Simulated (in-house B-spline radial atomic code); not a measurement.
Ionisation energies along the 33-electron series, configuration [Ar] 3d10 4s2 4p3, as differences of self-consistent energies. Dirac energy differences include first-order Breit, QED and recoil terms. NIST's values go from ground level to ground level; the uncertainty of those that are theory runs from under 0.1 % in few-electron ions to several per cent in heavy many-electron ones. Computed with an all-electron radial atomic-structure program (B-spline basis): Dirac-Hartree-Fock, average of the configuration, finite nuclei.

For ions that NIST doesn't list, the configuration is carried over from the isoelectronic series.

```tsv
ion	configuration after	ionisation energy (eV)	IE/(q+1)² (eV)	Breit and QED recoil part (eV)	tabulated value (eV)	tabulated kind	computed minus tabulated (eV)
Bh74+	[Ar] 3d10 4s2 4p2	6073.3	1.0797	-10.556	5830	tabulated theory	243
Hs75+	[Ar] 3d10 4s2 4p2	6236.2	1.0797	-11.005	5980	tabulated theory	256
Mt76+	[Ar] 3d10 4s2 4p2	?	?	?	?	tabulated theory	?
Ds77+	[Ar] 3d10 4s2 4p2	6570.2	1.0799	-11.953	6280	tabulated theory	290
Rg78+	[Ar] 3d10 4s2 4p2	6741.5	1.0802	-12.452	-	-	-
Cn79+	[Ar] 3d10 4s2 4p2	?	?	?	-	-	-
Fl81+	[Ar] 3d10 4s2 4p2	7272.8	1.0816	-14.056	-	-	-
Mc82+	[Ar] 3d10 4s2 4p2	7456.0	1.0823	-14.628	-	-	-
Lv83+	[Ar] 3d10 4s2 4p2	7642.3	1.0831	-15.218	-	-	-
Ts84+	[Ar] 3d10 4s2 4p2	?	?	?	-	-	-
Og85+	[Ar] 3d10 4s2 4p2	8024.6	1.085	-16.456	-	-	-
```

Q: Fill in the row of Mt76+.

A: ionisation energy (eV): 6401.8; IE/(q+1)² (eV): 1.0797; Breit and QED recoil part (eV): -11.47; tabulated value (eV): 6130; computed minus tabulated (eV): 272.

Q: Fill in the row of Cn79+.

A: ionisation energy (eV): 6915.6; IE/(q+1)² (eV): 1.0806; Breit and QED recoil part (eV): -12.969.

Q: Fill in the row of Ts84+.

A: ionisation energy (eV): 7831.8; IE/(q+1)² (eV): 1.084; Breit and QED recoil part (eV): -15.827.

Where a p, d or f electron is removed, the computed value is a mean over both j, so it misses the tabulated one by a part of the spin-orbit splitting; averaging over terms and missing correlation add to the gap, relatively most at low charge.

Time and hardware: 22 timed runs behind this took 0.28 to 1 s of wall time each (median 0.65 s), on one thread (processor not recorded).
